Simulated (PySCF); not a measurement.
# [At5]+ at several levels of theory

Computed with PySCF 2.14.0 (density fitting, no spin-orbit coupling) at the geometry relaxed with B3LYP:

```xyz
5
[At5]+ (triplet)
At    3.9393   -2.0338    0.0000
At   -0.7381    4.3079    0.0000
At   -2.0145    1.6332    0.0000
At   -2.1641   -1.5937    0.0000
At    0.9774   -2.3136    0.0000
```

```csv
level,basis,state,HOMO (eV),gap (eV),charge on At1 (e),dipole about the centre of mass (D),largest force component (eV/Å)
B3LYP,At def2-SVP with ECP60,triplet,-10.32,0.80,0.22,1.99,0.02
BLYP,the same,triplet,-9.51,0.14,0.20,1.15,0.29
BP86,the same,triplet,-9.86,0.14,0.21,1.24,0.16
wB97X,the same,triplet,-12.62,4.76,0.25,2.36,0.36
B3LYP,At def2-TZVP with ECP60,triplet,-10.24,0.66,0.17,0.71,0.49
```

HOMO and gap are taken over both spins. Charges are Mulliken's, which hang on the basis. The relaxation used the grid (50, 194), these runs (75, 302) or, all-electron (x2c bases, spin-free X2C Hamiltonian), (99, 590).

Question: What does TPSS with At def2-SVP with ECP60 give here?

Answer: state triplet, HOMO (eV) -9.78, gap (eV) 0.14, charge on At1 (e) 0.21, dipole about the centre of mass (D) 1.28, largest force component (eV/Å) 0.18. Time: 89 s on 4 threads of Intel(R) Xeon(R) Platinum 8375C CPU @ 2.90GHz (Ice Lake), with other jobs on the host, from an already converged density.

No frequency check is given that shows the relaxed geometry to be a minimum. Open shells may have lower solutions than the one found.

A gap near or under zero over both spins lies within a partly filled shell and is no excitation energy.
